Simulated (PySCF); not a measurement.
Geometry:
```json
{"atom": "In1", "x (Å)": "-0.013", "y (Å)": "-0.004", "z (Å)": "-0.695"}
{"atom": "As2", "x (Å)": "0.019", "y (Å)": "-0.017", "z (Å)": "2.307"}
{"atom": "H3", "x (Å)": "0.751", "y (Å)": "1.092", "z (Å)": "3.038"}
{"atom": "H4", "x (Å)": "0.638", "y (Å)": "-1.145", "z (Å)": "3.109"}
{"atom": "H5", "x (Å)": "-1.243", "y (Å)": "0.074", "z (Å)": "3.143"}
{"atom": "C6", "x (Å)": "2.165", "y (Å)": "0.013", "z (Å)": "-0.850"}
{"atom": "H7", "x (Å)": "2.459", "y (Å)": "-0.086", "z (Å)": "-1.908"}
{"atom": "H8", "x (Å)": "2.613", "y (Å)": "-0.831", "z (Å)": "-0.303"}
{"atom": "H9", "x (Å)": "2.594", "y (Å)": "0.951", "z (Å)": "-0.468"}
{"atom": "C10", "x (Å)": "-1.113", "y (Å)": "1.877", "z (Å)": "-0.823"}
{"atom": "H11", "x (Å)": "-1.146", "y (Å)": "2.212", "z (Å)": "-1.872"}
{"atom": "H12", "x (Å)": "-0.625", "y (Å)": "2.671", "z (Å)": "-0.237"}
{"atom": "H13", "x (Å)": "-2.150", "y (Å)": "1.765", "z (Å)": "-0.473"}
{"atom": "C14", "x (Å)": "-1.096", "y (Å)": "-1.886", "z (Å)": "-0.911"}
{"atom": "H15", "x (Å)": "-2.042", "y (Å)": "-1.869", "z (Å)": "-0.349"}
{"atom": "H16", "x (Å)": "-0.496", "y (Å)": "-2.743", "z (Å)": "-0.569"}
{"atom": "H17", "x (Å)": "-1.343", "y (Å)": "-2.048", "z (Å)": "-1.973"}
```

Geometry: PBE0-D3(BJ)/def2-SVP; GIAO shifts from PySCF 2.14, gas phase, scalar relativity only through the core potential, averaged over equivalent atoms.

At PBE0/pcSseg-1 (def2-TZVP on In) (202 basis functions, 31 s wall time on 1 thread of an Intel Xeon 6975P-C, shared host):
| atoms | δ (ppm) |
| --- | --- |
| As2 | 76.0 |
| H3/H4/H5 | 2.97 |
| H7/H8/H9/H11/H12/H13/H15/H16/H17 | -0.21 |
| C6/C10/C14 | -9.1 |

References, each an isolated molecule treated in the same way: ⁷⁵As (σref 1910.42) vs AsH3; TMS for ¹H (σref 31.27), ¹³C (σref 184.41).

Question: Estimate the result of repeating the calculation with KT2/pcSseg-1 (def2-TZVP on In).

Answer: 
```csv
atoms,δ at KT2/pcSseg-1 (def2-TZVP on In),change
As2,77.4,+1.4
H3/H4/H5,2.90,-0.07
H7/H8/H9/H11/H12/H13/H15/H16/H17,-0.10,+0.11
C6/C10/C14,-6.8,+2.3
```

Scale: ⁷⁵As (σref 1919.92) against AsH3; ¹H (σref 31.18) and ¹³C (σref 183.22) vs TMS (reference shieldings calculated alike).

The largest change is at C6/C10/C14 (carbon bonded to In, 3 H). Cost: 202 basis functions, 34 s wall time on 1 thread of an Intel Xeon 6975P-C, shared host.

In is described by an effective core potential, so it has no shielding of its own here; spin–orbit effects on the atoms bonded to it, which can be large, are absent, and the values of these neighbours are rough. Relativistic effects, spin–orbit coupling among them, are left out; they matter for As and for the light atoms bonded to it.
